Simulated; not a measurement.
## Worked example: GeH(CH3)Cl2 + SiH3 → GeH(CH3)Cl + SiH3Cl

Species: GeH(CH3)Cl2, singlet; SiH3 (silyl radical) `[SiH3]`, doublet; GeH(CH3)Cl, doublet; SiH3Cl (chlorosilane) `[SiH3]Cl`, singlet. A radical takes Cl: the energy is the difference in strength between the Ge–Cl bond broken and the Si–Cl bond made.

Shapes, held fixed at every level: PBE0-D4/def2-TZVP. Programs: an electronic-structure code. The zero-point and thermal change to 298 K, harmonic and unscaled (PBE0-D4/def2-TZVP), is +3.1 kJ/mol.

At CCSD(T)/def2-TZVPP; 1 Eh = 2625.50 kJ/mol:

| species | energy (Eh) |
| --- | --- |
| GeH(CH3)Cl2 | -3035.599565 |
| SiH3 | -290.783840 |
| GeH(CH3)Cl | -2575.776502 |
| SiH3Cl | -750.619512 |

Question: Work out ΔH(298 K) of the reaction at this level.

Answer: 
1. Products less reactants: (-2575.776502) + (-750.619512) − [(-3035.599565) + (-290.783840)] = -0.012609 Eh = -33.1 kJ/mol.
2. With the thermal change: -33.1 + (+3.1) = -30.0 kJ/mol.

Other levels give -40.5 (B3LYP-D4/def2-TZVPP) to -19.8 kJ/mol (MP2/def2-SVP). No measured value is set beside it here. Open shells run unrestricted. Relativity is left out for Ge. Outer-core shells of Ge are correlated, in sets that cover them unevenly.

Timing: 24 timed runs behind this (inputs of 4 to 8 atoms) needed 0.41 s to 2.4 min of wall time each (median 2.5 s), on 2 to 4 threads of AMD EPYC 7R13 or AMD EPYC 9R45 (where recorded). Some hosts were shared with other jobs. The program was a development build.
